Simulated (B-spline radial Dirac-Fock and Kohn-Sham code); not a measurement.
**Electron momentum distribution of Bk: Compton profiles**

System: the free berkelium atom, configuration 1s2 2s2 2p6 3s2 3p6 3d10 4s2 4p6 4d10 4f14 5s2 5p6 5d10 5f11 6s2 6p6 (not the ground configuration).

Method: the impulse approximation on relativistic Hartree-Fock (Dirac-Fock) wave functions, averaged over the configuration. Computed with a radial finite-basis atomic code. pz is in atomic units of momentum; subshell profiles are per electron, for a selection of subshells; open shells are spread over both j values by their weights.

| pz | J total | J 4f7/2 | J 5p3/2 | J 5d5/2 | J 6p3/2 |
| --- | --- | --- | --- | --- | --- |
| 0.54 | 10.18 | 0.0433 | 0.156 | 0.134 | 0.395 |
| 0.76 | 9.359 | 0.0433 | 0.155 | 0.134 | 0.315 |
| 1.1 | 8.037 | 0.0433 | 0.150 | 0.133 | 0.173 |
| 1.5 | 6.843 | 0.0433 | 0.139 | 0.130 | 0.0639 |
| 2.1 | 5.716 | 0.0433 | 0.111 | 0.117 | 0.0183 |
| 3 | 4.387 | 0.0433 | 0.0596 | 0.0806 | 0.0153 |
| 4.1 | 3.109 | 0.0429 | 0.0215 | 0.0362 | 0.00693 |
| 5.8 | 2.169 | 0.0405 | 0.0120 | 0.00813 | 0.00166 |
| 8.1 | 1.562 | 0.0327 | 0.00824 | 0.00558 | 0.00129 |
| 11 | 1.005 | 0.0203 | 0.00207 | 0.00318 | 0.000329 |
| 16 | 0.5202 | 0.00664 | 0.00123 | 0.000527 | 0.000164 |
| 22 | 0.2765 | 0.00151 | 0.000449 | 0.000402 | 6.26e-05 |
| 32 | 0.1178 | 0.000140 | 8.99e-05 | 0.000181 | 1.19e-05 |
| 44 | 0.05201 | 1.15e-05 | 7.55e-05 | 4.03e-05 | 9.98e-06 |
| 62 | 0.02034 | < 1e-6 | 2.76e-05 | 4.50e-06 | 3.66e-06 |

Problem. What is the peak value J(0), and which subshell contributes most to it?

Solution. J(0) = 11.14. The 6p3/2 subshell gives the largest part, 16 %.

Mean momentum ⟨p⟩ by subshell (a.u.): 1s1/2 124, 2s1/2 43.9, 2p1/2 56.7, 2p3/2 44.0, 3s1/2 21.5, 3p1/2 25.6, 3p3/2 21.8, 3d3/2 26.2, 3d5/2 25.1, 4s1/2 11.6, 4p1/2 13.0, 4p3/2 11.5, 4d3/2 13.0, 4d5/2 12.5, 4f5/2 13.8, 4f7/2 13.6, 5s1/2 5.89, 5p1/2 6.35, 5p3/2 5.61, 5d3/2 5.72, 5d5/2 5.50, 5f5/2 4.09, 5f7/2 3.59, 6s1/2 2.38, 6p1/2 2.40, 6p3/2 1.91.
